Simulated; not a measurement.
Reactions of `N[SiH](Cl)O[SiH3]`.

Gas-phase electronic energies from the program, PBE0-D4/def2-TZVP geometries. CBS: MP2 limit from def2 TZ/QZ plus the TZ coupled-cluster correction, frozen cores. This one scheme is used for every species. Elements past krypton have def2 core potentials. For Sn outer-core shells are correlated without core-valence functions, which leaves a few kJ/mol of doubt a bond. One conformer a species, not always the lowest. Close contacts that the SMILES don't draw, and that count in the energies: Cl···B 2.18 Å in `B[SiH](N)Cl`.

**Question.** Order these by ΔE at CCSD(T)/CBS, lowest first. (Best estimate.)
A. `N[SiH](Cl)O[SiH3]` + `C[Si](C)(N)N` → `C[Si](N)(N)[SiH3]` + `CO[SiH](N)Cl`
B. `N[SiH](Cl)O[SiH3]` + SiH₄ → `N[SiH]([SiH3])O[SiH3]` + HCl
C. `N[SiH](Cl)O[SiH3]` + `BB(C)C` → `B[SiH](N)Cl` + `CB(C)O[SiH3]`
D. `N[SiH](Cl)O[SiH3]` + `[CH3][Al]1[BH][NH]1` → `C[SiH](N)O[SiH3]` + `[Cl][Al]1[BH][NH]1`
E. `N[SiH](Cl)O[SiH3]` + `CCBSC` → `CCBS[SiH3]` + `CO[SiH](N)Cl`
F. `N[SiH](Cl)O[SiH3]` + `[F][Sn][O][SiH3]` → `[SiH3]O[SiH](Cl)O[SiH3]` + `[NH2][Sn][F]`
G. `N[SiH](Cl)O[SiH3]` + `COC(C)=O` → `CO[SiH](N)O[SiH3]` + `CC(=O)Cl`

**Answer.** D (-50.6 kJ/mol), F (-16.1 kJ/mol), C (+5.6 kJ/mol), G (+48.8 kJ/mol), E (+102.0 kJ/mol), B (+123.3 kJ/mol), A (+214.8 kJ/mol).

Largest T1 diagnostic: 0.017, for `[NH2][Sn][F]`.

Wall-clock times of runs on species here: PBE0-D4/def2-TZVP vibrational analysis (14 runs), 1.5 s to 5.7 min each. They ran on 2 to 4 threads of various AMD EPYC, Arm Neoverse and Intel Xeon processors (where recorded), plus one NVIDIA H100 GPU for one of the runs. Some shared hosts and GPUs; development build.
